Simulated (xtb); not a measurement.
xtb input (GFN2-xTB):

```bash
xtb mol.xyz --gfn 2 --sp --chrg 1 --uhf 1
```
mol.xyz:
```
4

Au    -0.00000000    -0.00000000    -0.02298669
Cl     0.00000000     0.00000000     2.22759416
O     -0.00000000    -0.00000000    -3.05909148
C     -0.00000000    -0.00000000    -1.93007001
```

Output:

```
-----------------------------------------------------------
     |                   =====================                   |
     |                           x T B                           |
     |                   =====================                   |
     |                         S. Grimme                         |
     |          Mulliken Center for Theoretical Chemistry        |
     |                    University of Bonn                     |
      -----------------------------------------------------------

   xtb is free software: you can redistribute it and/or modify it under
   the terms of the GNU Lesser General Public License as published by
   the Free Software Foundation, either version 3 of the License, or
   (at your option) any later version.

   xtb is distributed in the hope that it will be useful,
   but WITHOUT ANY WARRANTY; without even the implied warranty of
   MERCHANTABILITY or FITNESS FOR A PARTICULAR PURPOSE.  See the
   GNU Lesser General Public License for more details.

   Cite this work as:
   * C. Bannwarth, E. Caldeweyher, S. Ehlert, A. Hansen, P. Pracht,
     J. Seibert, S. Spicher, S. Grimme, WIREs Comput. Mol. Sci., 2020, 11,
     e01493. DOI: 10.1002/wcms.1493

   for GFN2-xTB:
   * C. Bannwarth, S. Ehlert and S. Grimme., J. Chem. Theory Comput., 2019,
     15, 1652-1671. DOI: 10.1021/acs.jctc.8b01176
   for GFN1-xTB:
   * S. Grimme, C. Bannwarth, P. Shushkov, J. Chem. Theory Comput., 2017,
     13, 1989-2009. DOI: 10.1021/acs.jctc.7b00118
   for GFN0-xTB:
   * P. Pracht, E. Caldeweyher, S. Ehlert, S. Grimme, ChemRxiv, 2019, preprint.
     DOI: 10.26434/chemrxiv.8326202.v1
   for GFN-FF:
   * S. Spicher and S. Grimme, Angew. Chem. Int. Ed., 2020, 59, 15665-15673.
     DOI: 10.1002/anie.202004239

   for ALPB and GBSA implicit solvation:
   * S. Ehlert, M. Stahn, S. Spicher, S. Grimme, J. Chem. Theory Comput.,
     2021, 17, 4250-4261. DOI: 10.1021/acs.jctc.1c00471

   for ddCOSMO and CPCM-X implicit solvation:
   * M. Stahn, S. Ehlert, S. Grimme, J. Phys. Chem. A,
     2023, XX, XXXX-XXXX. DOI: 10.1021/acs.jpca.3c04382

   for DFT-D4:
   * E. Caldeweyher, C. Bannwarth and S. Grimme, J. Chem. Phys., 2017,
     147, 034112. DOI: 10.1063/1.4993215
   * E. Caldeweyher, S. Ehlert, A. Hansen, H. Neugebauer, S. Spicher,
     C. Bannwarth and S. Grimme, J. Chem. Phys., 2019, 150, 154122.
     DOI: 10.1063/1.5090222
   * E. Caldeweyher, J.-M. Mewes, S. Ehlert and S. Grimme, Phys. Chem. Chem. Phys.
     2020, 22, 8499-8512. DOI: 10.1039/D0CP00502A

   for sTDA-xTB:
   * S. Grimme and C. Bannwarth, J. Chem. Phys., 2016, 145, 054103.
     DOI: 10.1063/1.4959605

   in the mass-spec context:
   * V. Asgeirsson, C. Bauer and S. Grimme, Chem. Sci., 2017, 8, 4879.
[...]
             Fermi-level           -0.6337227 Eh          -17.2445 eV

 SCC (total)                   0 d,  0 h,  0 min,  0.006 sec
 SCC setup                      ...        0 min,  0.000 sec (  2.331%)
 Dispersion                     ...        0 min,  0.000 sec (  0.939%)
 classical contributions        ...        0 min,  0.000 sec (  0.412%)
 integral evaluation            ...        0 min,  0.001 sec ( 17.029%)
 iterations                     ...        0 min,  0.003 sec ( 54.485%)
 molecular gradient             ...        0 min,  0.001 sec ( 22.333%)
 printout                       ...        0 min,  0.000 sec (  2.212%)

         :::::::::::::::::::::::::::::::::::::::::::::::::::::
         ::                     SUMMARY                     ::
         :::::::::::::::::::::::::::::::::::::::::::::::::::::
         :: total energy             -14.068629019246 Eh    ::
         :: gradient norm              0.073274540511 Eh/a0 ::
         :: HOMO-LUMO gap              3.645459403583 eV    ::
         ::.................................................::
         :: SCC energy               -14.149912743100 Eh    ::
         :: -> isotropic ES            0.158375777276 Eh    ::
         :: -> anisotropic ES         -0.007707528747 Eh    ::
         :: -> anisotropic XC          0.002499694495 Eh    ::
         :: -> dispersion             -0.002193881310 Eh    ::
         :: repulsion energy           0.081283723853 Eh    ::
         :: add. restraining           0.000000000000 Eh    ::
         :: total charge               1.000000000000 e     ::
         :::::::::::::::::::::::::::::::::::::::::::::::::::::

           -------------------------------------------------
          |                Property Printout                |
           -------------------------------------------------

    * Orbital Energies and Occupations

         #    Occupation            Energy/Eh            Energy/eV
      -------------------------------------------------------------
         1        2.0000           -1.2730954             -34.6427
         2        2.0000           -1.0387021             -28.2645
         3        2.0000           -0.8948257             -24.3494
         4        2.0000           -0.8633465             -23.4929
         5        2.0000           -0.8633465             -23.4929
         6        2.0000           -0.7913995             -21.5351
         7        2.0000           -0.7109327             -19.3455
         8        2.0000           -0.7109327             -19.3455
         9        2.0000           -0.6998949             -19.0451
        10        2.0000           -0.6998949             -19.0451
        11        2.0000           -0.6925030             -18.8440
Note: The following floating-point exceptions are signalling: IEEE_UNDERFLOW_FLAG IEEE_DENORMAL
normal termination of xtb
        12        2.0000           -0.6790500             -18.4779
        13        1.5000           -0.6672147             -18.1558
        14        1.5000           -0.6672147             -18.1558 (HOMO)
        15                         -0.5332466             -14.5104 (LUMO)
        16                         -0.5332466             -14.5104
        17                         -0.2889691              -7.8633
        18                         -0.2209222              -6.0116
        19                         -0.2209222              -6.0116
        20                         -0.2179887              -5.9318
        21                         -0.2179887              -5.9318
        22                         -0.1959981              -5.3334
        23                         -0.1959981              -5.3334
        24                         -0.1647236              -4.4824
        25                          0.4991246              13.5819
        26                          0.6987910              19.0151
      -------------------------------------------------------------
                  HL-Gap            0.1339682 Eh            3.6455 eV
             Fermi-level           -0.6337227 Eh          -17.2445 eV

     #   Z          covCN         q      C6AA      α(0)
     1  79 Au       1.853     0.465   257.763    30.755
     2  17 Cl       0.879     0.198    93.427    14.787
     3   8 O        0.856     0.137    13.397     4.907
     4   6 C        1.830     0.200    26.428     8.306

 Mol. C6AA /au·bohr⁶  :       1181.246705
 Mol. C8AA /au·bohr⁸  :      69813.545218
 Mol. α(0) /au        :         58.755209

Wiberg/Mayer (AO) data.
largest (>0.10) Wiberg bond orders for each atom

 ---------------------------------------------------------------------------
     #   Z sym  total        # sym  WBO       # sym  WBO       # sym  WBO
 ---------------------------------------------------------------------------
     1  79 Au   1.628 --     4 C    0.838     2 Cl   0.688     3 O    0.102
     2  17 Cl   0.770 --     1 Au   0.688
     3   8 O    2.742 --     4 C    2.633     1 Au   0.102
     4   6 C    3.546 --     3 O    2.633     1 Au   0.838
 ---------------------------------------------------------------------------

Topologies differ in total number of bonds
Writing topology from bond orders to xtbtopo.mol

molecular dipole:
                 x           y           z       tot (Debye)
 q only:        0.000       0.000      -0.711
   full:       -0.000      -0.000      -0.480       1.219
molecular quadrupole (traceless):
                xx          xy          yy          xz          yz          zz
 q only:       -5.377       0.000      -5.377       0.000       0.000      10.754
  q+dip:       -6.495       0.000      -6.495       0.000      -0.000      12.990
   full:       -5.407       0.000      -5.407       0.000      -0.000      10.815

           -------------------------------------------------
          | TOTAL ENERGY              -14.068629019246 Eh   |
          | GRADIENT NORM               0.073274540511 Eh/α |
          | HOMO-LUMO GAP               3.645459403583 eV   |
           -------------------------------------------------

------------------------------------------------------------------------
------------------------------------------------------------------------
 total:
 SCF:
```
